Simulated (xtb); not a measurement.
xtb input:

```bash
xtb mol.xyz --gfn 2 --sp --chrg 0 --uhf 1
```
mol.xyz:
```
6

Si    -1.02909718     0.09598792     0.19603010
P      1.16264179    -0.17498748    -0.28686021
H     -1.82509624    -0.83302336    -0.63823404
H     -1.45804519     1.48794000    -0.08774552
H     -1.28854722    -0.19745417     1.62733475
H      1.53942232     0.82351881     0.65712658
```

**Question.** Predict the final energy.

**Answer.** -6.23712 Eh (GFN2-xTB).
